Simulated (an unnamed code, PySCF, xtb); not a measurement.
Reaction R1 + 2 R2 + 3 R3 → 5 P1 + P2, each structure at its B3LYP-D3(BJ)/def2-SVP stationary point, reached from a drawn start (curvature not checked).
R1: CH4 (SMILES C), charge 0, multiplicity 1.
P1, H2 (SMILES [H][H]) (charge 0, multiplicity 1):
```json
[
 {"atom": "H", "x (Å)": "0.0000", "y (Å)": "0.0000", "z (Å)": "0.3804"},
 {"atom": "H", "x (Å)": "0.0000", "y (Å)": "0.0000", "z (Å)": "-0.3804"}
]
```
R2, H2O (SMILES O) (charge 0, multiplicity 1):
```xyz
3

O      0.000     0.000     0.401
H      0.000     0.757    -0.200
H      0.000    -0.757    -0.200
```
R3, SiH4 (SMILES [SiH4]) (charge 0, multiplicity 1):
```xyz
5

Si     0.0000     0.0000     0.0000
H      0.8605     0.8605     0.8605
H     -0.8605    -0.8605     0.8605
H     -0.8605     0.8605    -0.8605
H      0.8605    -0.8605    -0.8605
```
P2: CH10O2Si3 (SMILES C[SiH](O[SiH3])O[SiH3]), charge 0, multiplicity 1.

P less R. No zero-point or thermal terms. One arrangement of each flexible species, with no search for the lowest.

Correlated levels freeze the cores. CBS: X⁻³ extrapolation of the correlation energy, Hartree–Fock from the larger set.

The values were computed with the unnamed code; PySCF for the D3/D4 terms; xtb for the GFN methods. No computed number here is a measurement.

The comparison value is -72.68 kcal/mol (MP2/CBS(cc-pV(T+d)Z, cc-pV(Q+d)Z) + ΔCCSD(T)/cc-pV(T+d)Z). It is a level with limits of its own, not the exact answer.

### Question
Order these levels by how close they come to the comparison value for the reaction energy, closest first: GFN2-xTB, B3LYP-D3(BJ)/def2-TZVPP, PBE0-D4/def2-TZVPP, HF/cc-pV(T+d)Z, r2SCAN/def2-TZVPP. Give each level's value less the comparison value.

### Answer
r2SCAN/def2-TZVPP (0.07 kcal/mol), B3LYP-D3(BJ)/def2-TZVPP (1.12 kcal/mol), PBE0-D4/def2-TZVPP (7.84 kcal/mol), HF/cc-pV(T+d)Z (9.44 kcal/mol), GFN2-xTB (19.06 kcal/mol)
